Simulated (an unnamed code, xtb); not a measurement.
**C2H11BSi2: 5 structures ranked**

5 gas-phase structures of C2H11BSi2, from a drawn sample of its isomers (lower ones may exist). Each was relaxed with GFN2-xTB; where two conformers were screened, the lower at r2SCAN-D4/def2-SVP is listed:

A. `B[C@@H]([SiH3])[SiH2]C`, a singlet
B. `B[Si@@H](C)C[SiH3]`, a singlet
C. `BC[SiH2]C[SiH3]`, a singlet
D. `B[Si](C)(C)[SiH3]`, a singlet
E. `BC[Si@@H](C)[SiH3]`, a singlet

Problem. Which do you expect lowest at r2SCAN-D4/def2-SVP, and how would the others follow?

Solution. Calculated order at r2SCAN-D4/def2-SVP: A (0.000), C (0.092), E (0.110), D (0.561), B (0.684) eV. Less than 1 kcal/mol parts C and E, so the order within that pair means little.

Energies above the lowest of each column, in eV; the last columns are at B3LYP/def2-SVP geometries:

```csv
structure,GFN2-xTB,HF/STO-3G,r2SCAN-D4/def2-SVP,B3LYP/def2-SVP,CCSD(T)/def2-SVP + ΔMP2/def2-TZVPP
A,0.000,0.104,0.000,0.000,0.000
C,0.007,0.147,0.092,0.051,0.112
E,0.298,0.000,0.110,0.045,0.167
D,0.884,0.313,0.561,0.474,0.588
B,0.630,0.539,0.684,0.560,0.611
```

CCSD(T)/def2-SVP + ΔMP2/def2-TZVPP puts A lowest; HF/STO-3G picks E. Flexible structures stand in one conformer each, not always the lowest. ΔMP2 is the change of the MP2 energy from the smaller to the larger basis.

Over these structures GFN2-xTB departs from r2SCAN-D4/def2-SVP by 0.145 eV on average once a common shift is removed. The r2SCAN-D4/def2-SVP energy: about 2.1 s on a shared host (unnamed code, xtb 6.7.1).

Hardware for the timed runs behind this: 2 threads of Intel Xeon 6975P-C (Granite Rapids). The machines were shared with other jobs. The unnamed code was a development build.
